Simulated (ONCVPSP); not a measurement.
# Hardness and transferability of assorted potentials

Generated with ld1.x 7.5 (TM, RRKJ, ultrasoft, PAW), atompaw 4.2 or ONCVPSP 4.0.1. The cutoff is in Ry: for ld1.x and atompaw files where the sum of valence levels is converged to 10 mRy in a Bessel basis, for ONCV files where the hardest occupied wave has 1 mHa per electron of residual kinetic energy. The error is the largest all-electron minus pseudo excitation energy over each file’s own test configurations (ionisations up to +4, promotions, holes and added fractions of an electron), all of which were solved. The labels leave out finer settings (local radius, basis sizes, second energies), which also bear on the numbers. Spin-polarised tests are not counted. The rows are a selection from randomly drawn settings: files with unsolved tests, undetermined cutoffs or missed reference levels are left out.

```csv
element,potential,cutoff (Ry),largest error (meV),bound ghosts
Ar,"ONCV, PBEsol, non-relativistic, rc 1.05/1.40 (sp), local smoothed, core correction yes, reference 3s2 3p6, qcut 5.5/6.8, projectors 2/2",57,+52,none
Hf,"ONCV, PBEsol, scalar-relativistic, rc 1.50/1.85/2.70 (spd), local smoothed, core correction yes, reference 5s2 5p6 5d2, qcut 7.2/7.4/7.1, projectors 2/2/1",43,+45,none
Ir,"ONCV, BLYP, scalar-relativistic, rc 1.70/1.15/2.00 (spd), local smoothed, core correction yes, reference 5s2 5p6 5d7 6s1.75, qcut 7.5/8.6/7.1, projectors 3/1/2",71,-22,none
Po,"ONCV, LDA (Perdew-Wang 92), scalar-relativistic, rc 1.45/1.55/1.70 (spd), local smoothed, core correction no, reference 5s2 5p6 5d10 6s2 6p2.5, qcut 7/7.1/11.2, projectors 2/3/3",59,-607,none
```

Task: Fill in the row for F: ONCV, LDA (Perdew-Zunger), non-relativistic, rc 0.90/1.40 (sp), local s, core correction yes, reference 2s2 2p2, qcut 9.5/11.7, projectors 0/1.

Result: cutoff 98 Ry, largest error +639 meV, bound ghosts: none.

Task: Fill in the row for W: ONCV, LDA (Perdew-Wang 92), fully relativistic, rc 1.75/1.90/2.40 (spd), local smoothed, core correction yes, reference 5s2 5p6 5d4 6s1, qcut 6.4/6.7/6.7, projectors 3/2/3.

Result: cutoff 32 Ry, largest error -381 meV, bound ghosts: none.

Run times: 6 timed runs behind this needed 0.98 to 6.8 s of wall time each (median 5 s), on one thread (processor not recorded).
